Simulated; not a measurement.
`[BH2][Zn][OH]` + NH₃ → `[NH2][Zn][OH]` + BH₃ at 400 K and 1 bar (cleavage of the Zn–B bond).

Computed with an electronic-structure code on PBE0-D4/def2-TZVP structures; ΔE is electronic, products minus reactants. CCSD(T)/CBS adds triple-zeta CCSD(T) − MP2 to the extrapolated MP2 energy (def2 sets, frozen cores). This one scheme is used for every species. Scalar relativity is left out up to krypton. One conformer a species, not always the lowest.

```
        species  CCSD(T)/CBS energy (Eh)  H − E (kJ/mol)  S (J/(mol·K))
`[BH2][Zn][OH]`              -1880.12839           109.2          325.7
            NH₃                -56.50880           104.2          203.1
`[NH2][Zn][OH]`              -1910.09198           123.8          319.1
            BH₃                -26.55200            82.6          199.4
```

H − E and S are ideal-gas, rigid-rotor, harmonic terms from PBE0-D4/def2-TZVP, for one conformer and one mirror image of each species. 1 Eh = 2625.50 kJ/mol, R = 8.31446 J/(mol·K).

By hand: ΔE, ΔH, ΔS and ΔG.

ΔE = (-1910.09198) + (-26.55200) − (-1880.12839) − (-56.50880) = -0.00679 Eh = -17.8 kJ/mol. Δ(H − E) = 123.8 + 82.6 − 109.2 − 104.2 = -7.0, so ΔH = -24.8 kJ/mol. ΔS = 319.1 + 199.4 − 325.7 − 203.1 = -10.3 J/(mol·K). ΔG = -24.8 − 400 × (-10.3)/1000 = -20.7 kJ/mol.

By hand: the equilibrium constant, and the temperature at which ΔG would vanish if ΔH and ΔS stayed fixed.

log₁₀ K = −ΔG/(RT ln 10) = 2.7. ΔG = 0 at ΔH/ΔS = 2408 K, though so small a ΔS makes that figure unsure.

The number of gas molecules stays the same, so ΔS is small and ΔH decides. A doubt of 5 kJ/mol in ΔE shifts log₁₀ K by 0.7 here. Other conformers and mirror images would add mixing entropy, several J/(mol·K) or more a flexible species. These are equilibria of isolated gas molecules and say nothing of rates. Largest T1 diagnostic: 0.017 (customary marks: 0.02 for closed shells, 0.045 for open ones).

Wall-clock times of runs on species here (4 to 6 atoms): PBE0-D4/def2-TZVP relaxation (4 runs), 2 to 36 s each; PBE0-D4/def2-TZVP vibrational analysis (4 runs), 3.5 to 65 s each. They ran on 2 to 4 threads of AMD EPYC 7R13 or Arm Neoverse V1 (where recorded). Some hosts were shared with other jobs. The program was a development build.
